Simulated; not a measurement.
Input (MP2/def2-TZVP):

Input:
```yaml
crystal:
  periodic: [false, false, false]
  atoms:
    - {symbol: Ca, position_ang: [-0.28121009, -0.09863860, -0.75686038]}
    - {symbol: O, position_ang: [-0.33280527, -0.05175931, 1.22314709]}
    - {symbol: O, position_ang: [1.03583051, 0.29835580, 0.66900385]}
basis:
  gaussian:
    orbitals: def2-TZVP
magnetization: {spin_polarized: false}
correlation: {method: mp2, electrons: outside_noble_gas}
relax: {f_tol: 0.003, max_steps: 100}
```

Output:

```
Functional definition: HF
these checks for a lower state are left out or cut short: cluster_reference
integrals: 0.05 GiB planned
837 factors; integrals over basis functions are off by at most 3.6e-4 eV
mean field: 0.22 GiB planned
mean field evaluation 1: about -22483.9525 eV, gradient 4.4e1 eV
mean field evaluation 2: about -22484.0798 eV, gradient 4.4e1 eV
mean field evaluation 4: about -22488.2829 eV, gradient 2.4e0 eV
mean field evaluation 8: about -22488.3144 eV, gradient 1.7e-1 eV
mean field -22488.31469441 eV, -826.4303218922 hartree, gradient 2.5e-6 eV, S^2 0.000000; 0 other end points of the search recorded, 0 dependent functions left out
11 core orbitals not correlated
reference -22488.31469441 eV, -826.4303218922 hartree; 7, 7 occupied and 80, 80 virtual orbitals, 837 factors
densities: 0.18 GiB planned
second order -14.26782888 eV of doubles, -0.00000000 eV of singles
the calculation of the forces begins
mean field evaluation 16: about -22488.1291 eV, gradient 1.6e0 eV
relax step   1: F+E_penalty+E_count = -22502.58252329 eV  Δ(F+E_penalty+E_count) = +0.000e0 eV  max|allowed force component| = 9.190e-1 eV/Å  Δτ_max = 0.0000 Å  (67 SCF iters, accepted)
these checks for a lower state are left out or cut short: starts, cluster_reference, orbital_swaps, neighbouring_geometries, increment
integrals: 0.05 GiB planned
837 factors; integrals over basis functions are off by at most 3.7e-4 eV
mean field: 0.22 GiB planned
mean field -22488.30021639 eV, -826.4297898351 hartree, gradient 8.0e-6 eV, S^2 0.000000; 0 other end points of the search recorded, 0 dependent functions left out
11 core orbitals not correlated
reference -22488.30021639 eV, -826.4297898351 hartree; 7, 7 occupied and 80, 80 virtual orbitals, 837 factors
densities: 0.18 GiB planned
second order -14.30039666 eV of doubles, -0.00000000 eV of singles
the calculation of the forces begins
relax step   2: F+E_penalty+E_count = -22502.60061305 eV  Δ(F+E_penalty+E_count) = -1.809e-2 eV  max|allowed force component| = 3.153e-1 eV/Å  Δτ_max = 0.0163 Å  (65 SCF iters, accepted)
these checks for a lower state are left out or cut short: starts, cluster_reference, orbital_swaps, neighbouring_geometries, increment
integrals: 0.05 GiB planned
837 factors; integrals over basis functions are off by at most 3.8e-4 eV
mean field: 0.22 GiB planned
mean field evaluation 32: about -22488.2728 eV, gradient 1.6e0 eV
mean field -22488.27641485 eV, -826.4289151445 hartree, gradient 8.1e-6 eV, S^2 0.000000; 0 other end points of the search recorded, 0 dependent functions left out; unrestricted orbitals would lower it
11 core orbitals not correlated
reference -22488.27641485 eV, -826.4289151445 hartree; 7, 7 occupied and 80, 80 virtual orbitals, 837 factors
densities: 0.18 GiB planned
second order -14.32739789 eV of doubles, -0.00000000 eV of singles
the calculation of the forces begins
relax step   3: F+E_penalty+E_count = -22502.60381275 eV  Δ(F+E_penalty+E_count) = -3.200e-3 eV  max|allowed force component| = 4.136e-2 eV/Å  Δτ_max = 0.0072 Å  (60 SCF iters, accepted)
these checks for a lower state are left out or cut short: starts, cluster_reference, orbital_swaps, neighbouring_geometries, increment
integrals: 0.05 GiB planned
837 factors; integrals over basis functions are off by at most 3.8e-4 eV
mean field: 0.22 GiB planned
mean field -22488.27274733 eV, -826.4287803657 hartree, gradient 8.2e-6 eV, S^2 0.000000; 0 other end points of the search recorded, 0 dependent functions left out; unrestricted orbitals would lower it
11 core orbitals not correlated
reference -22488.27274733 eV, -826.4287803657 hartree; 7, 7 occupied and 80, 80 virtual orbitals, 837 factors
densities: 0.18 GiB planned
second order -14.33112895 eV of doubles, -0.00000000 eV of singles
the calculation of the forces begins
relax step   4: F+E_penalty+E_count = -22502.60387628 eV  Δ(F+E_penalty+E_count) = -6.354e-5 eV  max|allowed force component| = 1.269e-3 eV/Å  Δτ_max = 0.0014 Å  (59 SCF iters, accepted)
these checks for a lower state are left out or cut short: cluster_reference
integrals: 0.05 GiB planned
837 factors; integrals over basis functions are off by at most 3.8e-4 eV
mean field: 0.22 GiB planned
mean field evaluation 64: about -22484.0746 eV, gradient 4.3e1 eV
mean field -22488.27274733 eV, -826.4287803657 hartree, gradient 8.2e-6 eV, S^2 0.000000; 1 other end points of the search recorded, 0 dependent functions left out; unrestricted orbitals would lower it
11 core orbitals not correlated
reference -22488.27274733 eV, -826.4287803657 hartree; 7, 7 occupied and 80, 80 virtual orbitals, 837 factors
densities: 0.18 GiB planned
second order -14.33112895 eV of doubles, -0.00000000 eV of singles
the calculation of the forces begins
Total energy: -22502.60387628 eV, -826.9554396406 hartree
Atom 0 at    -0.288435    -0.101173    -0.776305 Å, force    -0.000472    -0.000165    -0.001269 eV/Å
Atom 1 at    -0.340004    -0.053258     1.237247 Å, force     0.000043     0.000033     0.000712 eV/Å
Atom 2 at     1.050253     0.302388     0.674349 Å, force     0.000428     0.000132     0.000557 eV/Å
Dipole moment:    -0.821984    -0.288323    -2.212323 e Å
Checks for a lower state left out: cluster_reference
```
